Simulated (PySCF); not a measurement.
Species: Au(CO)Ph, C7H5AuO (singlet state).
Cartesian coordinates in Å at the PBE0-D3(BJ)/def2-SVP level; atoms count from 1:
```xyz
14
C7H5AuO angstrom
Au    -0.0841    0.0088    2.5372
C     -0.1517    0.0157    4.4990
O     -0.1923    0.0196    5.6294
C     -0.0167    0.0006    0.5076
C     -1.1885   -0.1251   -0.2619
C     -1.1449   -0.1327   -1.6557
C      0.0753   -0.0143   -2.3192
C      1.2499    0.1118   -1.5792
C      1.2025    0.1189   -0.1854
H     -2.1595   -0.2190    0.2323
H     -2.0714   -0.2313   -2.2278
H      0.1108   -0.0202   -3.4116
H      2.2117    0.2049   -2.0909
H      2.1395    0.2185    0.3695
```

Theory: PySCF 2.14.0, PBE0-D3(BJ)/def2-SVP geometry optimisation, gas phase, def2 core potentials past Kr.

(1) Which atoms are bound to Au1, and at what distances?

(2) What is the shape at Au1?

(3) What are the other bond lengths?

(4) Give some angles away from the centre.

(5) What are the rotational constants (commonest isotopes, rigid rotor)?

Answers

(1) 2 atoms: C2 1.963 Å, C4 2.031 Å. The nearest atom not counted as bound is C5, at 3.01 Å (others tie with it).

(2) Linear: angle 179.9°. The Au–C distances aren't all alike: 1.963 to 2.031 Å.

(3) C2–O3 1.131 Å; C4–C5, C4–C9 1.407 Å; C5–C6, C8–C9 1.395 Å; C6–C7, C7–C8 1.394 Å. (A selection.)

(4) Au1–C2–O3 179.9°, Au1–C4–C5 121.3°, C5–C4–C9 117.4°, C4–C5–C6 121.4°, C5–C6–C7 120.2°, C6–C7–C8 119.5°.

(5) A = 5726, B = 462.1, C = 427.6 MHz: a near-prolate asymmetric top.

Point group: C2v (every atom within 0.08 Å of its image). Charge 0, singlet. Stationary, but not proved a minimum.

Run time: the PBE0-D3(BJ)/def2-SVP geometry optimisation behind this (14 atoms in its input) took 3.7 min of wall time on one thread of Arm Neoverse V1, with a peak memory of 0.71 GiB. The host was shared with other jobs, which can slow a run.
